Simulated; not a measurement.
The numbers below are computed, except where a source is named.
The lawrencium ion Lr3+, configuration [Rn] 5f12 7s2 (not the ground configuration).

Level of theory: Dirac Kohn-Sham, PBE, spin-unpolarised, spherical densities, point nucleus; open shells are shared between the two j in proportion to 2j + 1 (a radial shooting solver on a logarithmic mesh with Libxc functionals).

Energy parts (hartree):
total: -37782.7420
kinetic: 50253.9661
electron-nucleus: -101119.8951
Hartree: 13676.8733
exchange-correlation: -593.6863

Orbitals (lengths in bohr, moments of r in powers of bohr):
[
 {"orbital": "1s1/2", "occ.": "2", "eigenvalue (hartree)": "-5655.375", "<r^4>": "1.034e-07", "<r^2>": "0.0001856"},
 {"orbital": "2s1/2", "occ.": "2", "eigenvalue (hartree)": "-1106.015", "<r^4>": "0.00001317", "<r^2>": "0.002683"},
 {"orbital": "2p1/2", "occ.": "2", "eigenvalue (hartree)": "-1069.281", "<r^4>": "7.258e-06", "<r^2>": "0.001798"},
 {"orbital": "2p3/2", "occ.": "4", "eigenvalue (hartree)": "-817.6918", "<r^4>": "0.00001721", "<r^2>": "0.002953"},
 {"orbital": "3s1/2", "occ.": "2", "eigenvalue (hartree)": "-289.9371", "<r^4>": "0.0004695", "<r^2>": "0.01752"},
 {"orbital": "3p1/2", "occ.": "2", "eigenvalue (hartree)": "-273.4457", "<r^4>": "0.0003904", "<r^2>": "0.01556"},
 {"orbital": "3p3/2", "occ.": "4", "eigenvalue (hartree)": "-213.7690", "<r^4>": "0.0007290", "<r^2>": "0.02157"},
 {"orbital": "3d3/2", "occ.": "4", "eigenvalue (hartree)": "-189.2776", "<r^4>": "0.0004476", "<r^2>": "0.01595"},
 {"orbital": "3d5/2", "occ.": "6", "eigenvalue (hartree)": "-178.1280", "<r^4>": "0.0005295", "<r^2>": "0.01750"},
 {"orbital": "4s1/2", "occ.": "2", "eigenvalue (hartree)": "-79.67459", "<r^4>": "0.009047", "<r^2>": "0.07952"},
 {"orbital": "4p1/2", "occ.": "2", "eigenvalue (hartree)": "-72.04689", "<r^4>": "0.008974", "<r^2>": "0.07830"},
 {"orbital": "4p3/2", "occ.": "4", "eigenvalue (hartree)": "-55.62956", "<r^4>": "0.01552", "<r^2>": "0.1035"},
 {"orbital": "4d3/2", "occ.": "4", "eigenvalue (hartree)": "-44.03554", "<r^4>": "0.01527", "<r^2>": "0.1000"},
 {"orbital": "4d5/2", "occ.": "6", "eigenvalue (hartree)": "-41.18412", "<r^4>": "0.01757", "<r^2>": "0.1075"},
 {"orbital": "4f5/2", "occ.": "6", "eigenvalue (hartree)": "-25.91077", "<r^4>": "0.01574", "<r^2>": "0.09569"},
 {"orbital": "4f7/2", "occ.": "8", "eigenvalue (hartree)": "-25.10469", "<r^4>": "0.01681", "<r^2>": "0.09910"},
 {"orbital": "5s1/2", "occ.": "2", "eigenvalue (hartree)": "-19.85742", "<r^4>": "0.1426", "<r^2>": "0.3199"},
 {"orbital": "5p1/2", "occ.": "2", "eigenvalue (hartree)": "-16.66839", "<r^4>": "0.1629", "<r^2>": "0.3392"},
 {"orbital": "5p3/2", "occ.": "4", "eigenvalue (hartree)": "-12.29581", "<r^4>": "0.2847", "<r^2>": "0.4480"},
 {"orbital": "5d3/2", "occ.": "4", "eigenvalue (hartree)": "-7.73347", "<r^4>": "0.4189", "<r^2>": "0.5306"},
 {"orbital": "5d5/2", "occ.": "6", "eigenvalue (hartree)": "-7.09099", "<r^4>": "0.4902", "<r^2>": "0.5733"},
 {"orbital": "5f5/2", "occ.": "5.14286", "eigenvalue (hartree)": "-1.97402", "<r^4>": "1.874", "<r^2>": "1.007"},
 {"orbital": "5f7/2", "occ.": "6.85714", "eigenvalue (hartree)": "-1.86728", "<r^4>": "2.103", "<r^2>": "1.063"},
 {"orbital": "6s1/2", "occ.": "2", "eigenvalue (hartree)": "-4.01804", "<r^4>": "3.048", "<r^2>": "1.466"},
 {"orbital": "6p1/2", "occ.": "2", "eigenvalue (hartree)": "-3.00995", "<r^4>": "4.511", "<r^2>": "1.761"},
 {"orbital": "6p3/2", "occ.": "4", "eigenvalue (hartree)": "-2.24033", "<r^4>": "8.986", "<r^2>": "2.479"},
 {"orbital": "7s1/2", "occ.": "2", "eigenvalue (hartree)": "-1.09060", "<r^4>": "84.62", "<r^2>": "7.768"}
]

The highest occupied level is 7s1/2 at -29.677 eV. The density falls to 0.001 e/bohr^3 at r = 4.06 bohr. Summed over all electrons, <r^2> = 56.53 bohr^2, which gives a Langevin (diamagnetic) susceptibility term of -44.8 x 10^-6 cm^3/mol.

Time and hardware: the run behind this took 0.34 s on one thread (processor not recorded).
